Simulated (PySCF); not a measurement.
Telling isomers of C4HF3O2 apart by NMR

- GFN2-xTB geometry
- shielding tensors at PBE0/pcSseg-1 (GIAO)
- code: PySCF 2.14.0 with density-fitted response routines
- relativity neglected, no solvent, a single conformation, one averaged value for each set of equivalent atoms

Scale: 1H (σ = 31.72 ppm) and 13C (σ = 186.93 ppm) vs TMS (reference shieldings calculated alike). Splittings of carbon signals by F and P are missing where no couplings were computed. Where no couplings were computed, multiplicities follow the n + 1 count of equivalent neighbours, and m marks all less simple cases (inequivalent or close neighbours, rings, F or P nearby). Acid and N–H amide carbonyl carbons lie up to 10 ppm further downfield in solution (hydrogen bonding). Shifts are as computed. Against solution values, carbons near 30 ppm lie about +3 ppm off and those near 130 ppm about +5 ppm. Of 1211 compounds with measured shifts, 218 miss one by over three times the rms of a fit or turn the order of signals round; such compounds aren't used in these exercises. OH and NH positions are gas-phase values without hydrogen bonding to other molecules.

(1) Tabulate the signals of `O=C(O)C#CC(F)(F)F`, `C#CC(=O)OC(F)(F)F` and their relative energies.

(2) What is the quickest way to tell O=C(O)C#CC(F)(F)F from C#CC(=O)OC(F)(F)F?

Answers

(1) 
| SMILES | carbon types | δC | δH | E rel. (kcal/mol) |
| --- | --- | --- | --- | --- |
| O=C(O)C#CC(F)(F)F | 4×C | 155.5, 123.3, 82.7, 78.6 | 6.66 (br s, 1H) | 0.0 |
| C#CC(=O)OC(F)(F)F | 3×C 1×CH | 150.0, 128.7, 89.5, 76.7 | 2.70 (s, 1H) | 3.3 |

Energies are electronic energies at PBE0/pcSseg-1 on these geometries, without zero-point or thermal terms, each for the one conformer computed, which needn't be the lowest.

(2) Both give the same number of carbon signals, but DEPT or the intensities differ. The first has an alkyne carbon (C) at 82.7 ppm, the second a terminal alkyne carbon (CH) at 89.5 ppm. Their most deshielded carbons lie at 155.5 and 150.0 ppm.

Run times: of two timed runs behind this (PBE0/pcSseg-1 NMR shielding; inputs of 10 atoms), the shorter took 14 s of wall time and the longer 27 s, on one thread of AMD EPYC 9R14 or Arm Neoverse N1. The hosts were shared with other jobs.
